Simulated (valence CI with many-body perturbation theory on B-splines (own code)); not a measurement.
# Sensitivity of CI+MBPT for No61+

Calculated by configuration interaction combined with many-body perturbation theory (CI+MBPT): five valence electrons over a frozen Dirac-Fock core [Kr], radial functions for each j: 6 s, 6 p, 5 d, 5 f, 1 g, with the one-electron correlation potential Σ1 (screened to all orders), the two-electron term Σ2, the three-electron term Σ3, Breit, model QED; selected single and double excitations, second order for the rest, scaled by the run's own slope (own B-spline code, finite nucleus).

No measured spectrum was set against this ion. As an estimate, large intervals hold to a few tenths of a per cent, small ones and those within an open d or f shell to about a per cent. Only levels of the ground parity were solved; by the run's estimate the other parity begins above the list, which can be wrong where configurations are misplaced.

The reference run has the lowest level (4d3/2^4 4d5/2) J=5/2 and an ionisation energy of 4046.77 eV. Its largest variational space holds 10000 state functions.

Levels are named by their leading jj configuration (3d3/2^4 stands for four electrons in 3d with j = 3/2), which in mixed levels can hold well under half, so a name can repeat and another be missing. Letters in brackets count levels of one name in rising energy.

Changed runs:
A. size limit of the variational space 10000 → 3000; QED terms on → off
B. size limit of the variational space 10000 → 3000; second order for the rest on → off
C. Breit term on → off
D. start configuration 4d5 → 4s5 (bad on purpose)

Excitation energies of the reference run in cm⁻¹, and shifts in cm⁻¹:

| Level | Reference | A | B | C |
| --- | --- | --- | --- | --- |
| (4d3/2^3 4d5/2^2) J=5/2 [a] | 719945 | -1786 | +227 | +11951 |
| (4d3/2^3 4d5/2^2) J=7/2 [a] | 775288 | -1790 | +312 | +13629 |
| (4d3/2^3 4d5/2^2) J=3/2 [a] | 784748 | -1718 | -185 | +11471 |
| (4d3/2^3 4d5/2^2) J=11/2 | 786394 | -1691 | -436 | +17295 |
| (4d3/2^3 4d5/2^2) J=9/2 | 812231 | -1784 | +263 | +15205 |
| (4d3/2^3 4d5/2^2) J=5/2 [b] | 832012 | -1825 | +457 | +13537 |
| (4d3/2^3 4d5/2^2) J=7/2 [b] | 850965 | -1816 | +423 | +13853 |
| (4d3/2^3 4d5/2^2) J=1/2 | 856395 | -1674 | -689 | +12014 |
| (4d3/2^3 4d5/2^2) J=3/2 [b] | 946088 | -1763 | -94 | +11169 |
| (4d3/2^2 4d5/2^3) J=5/2 [a] | 1487990 | -3483 | -110 | +23755 |
| (4d3/2^2 4d5/2^3) J=7/2 [a] | 1534510 | -3543 | +239 | +25673 |
| (4d3/2^2 4d5/2^3) J=11/2 | 1540490 | -3469 | -217 | +29155 |
| Ionisation energy (eV) | 4046.77 | -0.016 | -0.13 | +2.48 |

Run D: It gave no result: a shell was given more electrons than it holds. The program said: "a valence shell holds more than 4l+2 electrons".

Time and hardware: 4 of the runs behind this took 36 to 52 s of wall time each, on one thread of Arm Neoverse V2. The hosts were shared, so the times are rough.
